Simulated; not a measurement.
The nobelium ion No96+, configuration [He] 2s2 2p2 (the NIST ground configuration).

All-electron calculation, non-relativistic Kohn-Sham, TPSS, spin-polarised, spherical densities, point nucleus; open shells are filled with parallel spins first (spin-orbit coupling, left out, can overturn this in heavy ions); meta-GGA in the generalised Kohn-Sham scheme; relativity is left out, which matters for an element this heavy. Program: a radial shooting solver on a logarithmic mesh with Libxc functionals.

Energy parts (Ry):
part                       energy
total                 -30553.2896
kinetic                30552.9050
electron-nucleus      -61758.7333
Hartree                  876.6916
exchange-correlation    -224.1528

Orbitals (lengths in bohr, moments of r in powers of bohr; <r^-3> diverges for s and p1/2):
\begin{tabular}{lrrrrr}
orbital & occ. & eigenvalue (Ry) & <r^-3> & <r^4> & <r^2> \\ \hline
1s up & 1 & -10058.82 & - & 2.137e-07 & 0.0002918 \\
1s down & 1 & -10054.52 & - & 2.132e-07 & 0.0002915 \\
2s up & 1 & -2421.813 & - & 0.00002899 & 0.004205 \\
2s down & 1 & -2415.068 & - & 0.00002917 & 0.004217 \\
2p up & 2 & -2398.415 & 41390 & 0.00001742 & 0.003047 \\
2p down & 0 & -2389.412 & 41270 & 0.00001757 & 0.003059 \\
\end{tabular}

The highest occupied level is 2p up at -32632 eV. The spin density at the nucleus is 34.0 e/bohr^3 (1s -184.6, 2s 218.6). The electron density at the nucleus is 7.505e+05 e/bohr^3. For comparison, the ionisation energy in NIST's Atomic Spectra Database is 40500 eV (theoretical). In exact Kohn-Sham theory the highest level is minus the ionisation energy, but local and semilocal functionals leave it too shallow, through self-interaction and a potential that decays too fast; potentials with the right tail come closer. Summed over all electrons, <r^2> = 0.01510 bohr^2, which gives a Langevin (diamagnetic) susceptibility term of -0.012 x 10^-6 cm^3/mol.

The calculation behind this took 0.05 s of wall time on one thread (processor not recorded).
